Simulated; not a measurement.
Species: Cf23+. Configuration: [Xe] 4f14 5d7.

All-electron calculation, Dirac Kohn-Sham, BLYP, spin-unpolarised, spherical densities, finite nucleus; open shells fill j = l - 1/2 first; Fermi nuclear charge, rms radius 5.84 fm (estimated from 0.836 A^(1/3) + 0.57 fm). Program: a radial shooting solver on a logarithmic mesh with Libxc functionals.

Energy parts (hartree):
part                       energy
total                 -32888.8955
kinetic                41794.7894
electron-nucleus      -84737.0307
Hartree                10571.8243
exchange-correlation    -518.4785

Orbitals (lengths in bohr, moments of r in powers of bohr; r(90%) holds 90 % of the orbital's charge):
orbital  occ.  eigenvalue (hartree)  r(90%)  small-component weight
1s1/2       2             -4985.971  0.0231                1.48e-01
2s1/2       2             -970.8614  0.0814                3.53e-02
2p1/2       2             -940.2826  0.0700                3.55e-02
2p3/2       4             -746.7207  0.0847                2.92e-02
3s1/2       2             -265.0308   0.198                1.22e-02
3p1/2       2             -250.7767   0.190                1.22e-02
3p3/2       4             -205.4012   0.217                1.04e-02
3d3/2       4             -182.8388   0.193                1.02e-02
3d5/2       6             -173.9833   0.201                9.80e-03
4s1/2       2             -84.49144   0.412                4.58e-03
4p1/2       2             -77.88004   0.413                4.48e-03
4p3/2       4             -65.58394   0.465                3.77e-03
4d3/2       4             -55.09073   0.468                3.56e-03
4d5/2       6             -52.87232   0.482                3.39e-03
4f5/2       6             -39.08029   0.475                3.06e-03
4f7/2       8             -38.46549   0.482                2.99e-03
5s1/2       2             -33.67420   0.803                1.67e-03
5p1/2       2             -30.89050   0.827                1.59e-03
5p3/2       4             -27.42753   0.916                1.36e-03
5d3/2       4             -23.17242   0.978                1.20e-03
5d5/2       3             -22.58586    1.00                1.16e-03

The highest occupied level is 5d5/2 at -614.59 eV. Summed over all electrons, <r^2> = 11.23 bohr^2, which gives a Langevin (diamagnetic) susceptibility term of -8.89 x 10^-6 cm^3/mol. For comparison, the ionisation energy in NIST's Atomic Spectra Database is 630 eV (theoretical). In exact Kohn-Sham theory the highest level is minus the ionisation energy, but local and semilocal functionals leave it too shallow, through self-interaction and a potential that decays too fast; potentials with the right tail come closer. The electron density at the nucleus is 1.028e+07 e/bohr^3. The density falls to 0.001 e/bohr^3 at r = 1.65 bohr.

Beside tabulated values, note that spin-unpolarised runs miss the spin-polarisation part of the exchange energy of open shells.

Timing: the run behind this needed 0.15 s of wall time on one thread (processor not recorded).
